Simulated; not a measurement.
Computed with an electronic-structure code on PBE0-D4/def2-TZVP structures; ΔE is electronic, products minus reactants. CCSD(T)/CBS is the MP2 limit (def2-TZVPP, def2-QZVPP) plus CCSD(T) − MP2 in def2-TZVPP, frozen cores. This one scheme is used for every species. Functionals use def2-TZVPP. B3LYP here is the variant with VWN-RPA as its local correlation; programs differ in this. HSE06 is defined as in plane-wave codes. For Ge outer-core shells are correlated without core-valence functions, which leaves a few kJ/mol of doubt a bond. Scalar relativity is left out up to krypton. One conformer a species, not always the lowest.

Consider the hydrogenolysis of a Ge–C bond: `[CH3][Ge][O][SiH3]` + H₂ → `[SiH3][O][GeH]` + CH₄.

Problem. Is it downhill or uphill in electronic energy at CCSD(T)/CBS, and by how much? (An estimate is asked.)

Solution. Computed: Downhill: ΔE = -4.3 kcal/mol.

Problem. What do these levels give: revPBE-D4, B3LYP-D4, HSE06-D4, ωB97X-V, B2PLYP, revPBE, BLYP, r2SCAN, r2SCANh, RPA@PBE/def2-TZVPP, SCS-MP2/def2-TZVPP, CCSD/def2-TZVPP? (Best estimate.)

Solution. Computed: revPBE-D4 -3.9, B3LYP-D4 -6.0, HSE06-D4 -5.6, ωB97X-V -6.0, B2PLYP -6.4, revPBE -6.5, BLYP -7.5, r2SCAN -5.1, r2SCANh -5.4, RPA@PBE/def2-TZVPP -5.8, SCS-MP2/def2-TZVPP -5.2, CCSD/def2-TZVPP -6.3 kcal/mol.

Largest T1 diagnostic among the species: 0.014.

Leaving LDA and LC-ωPBE aside and taking each functional with its dispersion term where it has one, the values, not all of them listed here, spread over 4.1 kcal/mol, from B97M-V to revPBE-D4. LDA lies +1.3 kcal/mol from PBE without D4. In def2-TZVPP, CCSD(T) changes the Hartree–Fock value by +6.0 kcal/mol (the triples alone add +1.1 kcal/mol) and MP2 changes it by +7.8 kcal/mol.

Wall-clock times of runs on species here (2 to 10 atoms): revPBE-D4/def2-TZVPP single point (4 runs), 0.1 to 3.6 s each; PBE0-D4/def2-TZVPP single point (4 runs), 0.05 to 6.5 s each; HSE06-D4/def2-TZVPP single point, 2.5 s; wB97X-V/def2-TZVPP single point (4 runs), 0.15 to 16 s each; PBE0-D4/def2-TZVP relaxation (4 runs), 0.15 to 70 s each; PBE0-D4/def2-TZVP vibrational analysis (4 runs), 0.15 s to 7.9 min each. They ran on 2 threads (processor not recorded). The program was a development build.
